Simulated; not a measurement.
The numbers below are computed, except where a source is named.
Effect of the nuclear size on neutral tennessine, [Rn] 5f14 6d10 7s2 7p5. Code: a radial shooting solver on a logarithmic mesh with Libxc functionals. Model: Dirac Kohn-Sham, BLYP, spin-unpolarised, spherical densities, finite nucleus; open shells are shared between the two j in proportion to 2j + 1; Fermi nuclear charge, rms radius 6.13 fm. The rms radius is varied about that value; shifts are against it.

rms radius (fm)  total energy shift (eV)  density at nucleus (e/bohr^3)  1s1/2 shift (meV)  2s1/2 shift (meV)  6s1/2 shift (meV)  6p1/2 shift (meV)  7s1/2 shift (meV)  7p1/2 shift (meV)  7p3/2 shift (meV)
5.1115                             -1420                      6.716e+07            -491000            -112000               -635               -116               -105              -12.3               4.19
5.755                               -522                      5.931e+07            -180000             -40900               -232              -42.6              -38.3              -4.51               1.54
6.1289                                 0                      5.553e+07              0.000              0.000              0.000              0.000              0.000              0.000              0.000
6.4966                               512                      5.223e+07             177000              40100                228               41.9               37.5               4.44              -1.52
7.4405                              1820                      4.529e+07             629000             142000                807                150                133               15.9              -5.41

Slopes of the eigenvalues against <r^2> in GHz/fm^2, as finite differences over the two radii next to the reference (eigenvalue slopes, not the field-shift constants of lines): 1s1/2 9500000, 2s1/2 2160000, 6s1/2 12200, 6p1/2 2250, 7s1/2 2020, 7p1/2 238, 7p3/2 -81.4.

Run times: 5 timed runs behind this took 0.26 to 0.45 s of wall time each (median 0.44 s), on one thread (processor not recorded).
